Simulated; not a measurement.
All-electron atom: Bi3+ in [Kr] 4d10 4f14 5s2 5p5 5d10 6s2 5f1 (not the ground configuration).

Method: Dirac Kohn-Sham, exchange-only B88, spin-unpolarised, spherical densities, finite nucleus; open shells fill j = l - 1/2 first; Fermi nuclear charge, rms radius 5.5211 fm; computed with a radial shooting solver on a logarithmic mesh with Libxc functionals.

Energy parts (hartree):
| part | energy |
|---|---|
| total | -21565.8186 |
| kinetic | 25195.5418 |
| electron-nucleus | -54548.5443 |
| Hartree | 8180.9495 |
| exchange | -393.7656 |

Orbitals (lengths in bohr, moments of r in powers of bohr; <r^-3> diverges for s and p1/2; r(max) is where P^2 peaks):
orbital,occ.,eigenvalue (hartree),<1/r>,r(max),<r>,<r^-3>,small-component weight
1s1/2,2,-3325.785,103.2,0.009661,0.01580,-,1.00e-01
2s1/2,2,-598.2326,25.57,0.05642,0.06579,-,2.32e-02
2p1/2,2,-575.1418,25.54,0.04118,0.05388,-,2.34e-02
2p3/2,4,-489.8773,20.25,0.04901,0.06292,24420,2.05e-02
3s1/2,2,-145.4423,9.375,0.1588,0.1710,-,7.84e-03
3p1/2,2,-134.9379,9.290,0.1478,0.1615,-,7.79e-03
3p3/2,4,-115.8478,7.903,0.1636,0.1780,5796,6.95e-03
3d3/2,4,-98.51966,7.804,0.1269,0.1545,1019,6.84e-03
3d5/2,6,-94.47141,7.498,0.1312,0.1595,827.1,6.61e-03
4s1/2,2,-34.44179,3.987,0.3564,0.3770,-,2.71e-03
4p1/2,2,-29.86143,3.879,0.3536,0.3777,-,2.62e-03
4p3/2,4,-25.15453,3.399,0.3855,0.4124,1436,2.30e-03
4d3/2,4,-17.67612,3.205,0.3762,0.4160,230.0,2.09e-03
4d5/2,6,-16.79721,3.098,0.3858,0.4270,182.3,2.01e-03
5s1/2,2,-7.11516,1.679,0.7699,0.8276,-,7.55e-04
4f5/2,6,-7.08950,2.769,0.3397,0.4373,40.73,1.65e-03
4f7/2,8,-6.88723,2.728,0.3441,0.4434,38.55,1.62e-03
5p1/2,2,-5.51344,1.561,0.8043,0.8787,-,6.69e-04
5p3/2,3,-4.58665,1.387,0.8792,0.9649,279.7,5.68e-04
5d3/2,4,-2.31756,1.126,1.003,1.167,31.97,3.89e-04
5d5/2,6,-2.19805,1.087,1.032,1.203,24.85,3.68e-04
6s1/2,2,-1.58847,0.6635,1.772,1.956,-,1.52e-04
5f5/2,1,-0.46269,0.4047,2.534,3.166,0.5922,5.14e-05
5f7/2,0,-0.46008,0.3990,2.574,3.202,0.5526,4.99e-05

The highest occupied level is 5f5/2 at -12.590 eV. Summed over all electrons, <r^2> = 50.48 bohr^2, which gives a Langevin (diamagnetic) susceptibility term of -40 x 10^-6 cm^3/mol.

The calculation behind this needed 0.17 s (wall time) on one thread of Intel Xeon Platinum 8375C. The host was shared with other jobs.
